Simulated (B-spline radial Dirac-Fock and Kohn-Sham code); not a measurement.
**Scattering functions of Hs³⁰⁺**

System: Hs³⁰⁺ in the configuration [Xe] 4f14 5d10 (predicted ground configuration).

Input of the calculation (task.json; shells as n, l, electrons):

```json
{"items": [{
  "Z": 108,
  "q": 30,
  "cfg": [[1, 0, 2], [2, 0, 2], [2, 1, 6], [3, 0, 2], [3, 1, 6], [3, 2, 10], [4, 0, 2], [4, 1, 6], [4, 2, 10], [4, 3, 14], [5, 0, 2], [5, 1, 6], [5, 2, 10]],
  "A": 269,
  "rrms": 5.9666,
  "do": ["scatter"],
  "s": [0.0, 0.04, 0.05, 0.06, 0.07, 0.09, 0.12, 0.15, 0.19, 0.24, 0.3, 0.38, 0.47, 0.6, 0.75, 0.95, 1.2, 1.51, 1.91, 2.4, 3.03, 3.82, 4.82],
  "pz": [0, 0.1, 0.13, 0.18, 0.24, 0.32, 0.43, 0.58, 0.78, 1.0, 1.4, 1.9, 2.5, 3.4, 4.5, 6.0, 8.1, 11.0, 14.0, 19.0, 26.0],
  "hv_scatter": [1000, 2000, 8047.8, 10000, 20000, 200000, 500000, 1000000]
}]}
```

Run with: `python xray_run.py task.json out`

The computed values come from a radial atomic solver: Dirac-Fock orbitals of the configuration average with a finite nucleus. f₀ is the Fourier transform of the spherical electron density, S the Waller-Hartree incoherent function, and s = sin θ/λ.

```
s (Å⁻¹)      f₀       S
      0  78.000   0.000
   0.04  77.893   0.087
   0.05  77.833   0.135
   0.06  77.759   0.195
   0.07  77.672   0.264
   0.09  77.460   0.435
   0.12  77.045   0.765
   0.15  76.517   1.179
   0.19  75.646   1.852
   0.24  74.308   2.858
    0.3  72.376   4.255
   0.38  69.347   6.329
   0.47  65.501   8.793
    0.6  59.562  12.349
   0.75  52.824  16.289
   0.95  44.962  21.279
    1.2  37.448  27.061
   1.51  30.825  33.113
   1.91  24.489  39.081
    2.4  18.826  44.822
   3.03  14.657  51.010
   3.82  12.019  57.148
   4.82   9.384  62.313
```

f₀ starts at the number of electrons, 78, and has fallen to half at s ≈ 1.15 Å⁻¹. The sum of ⟨r²⟩ over the electrons is 9.108 bohr².
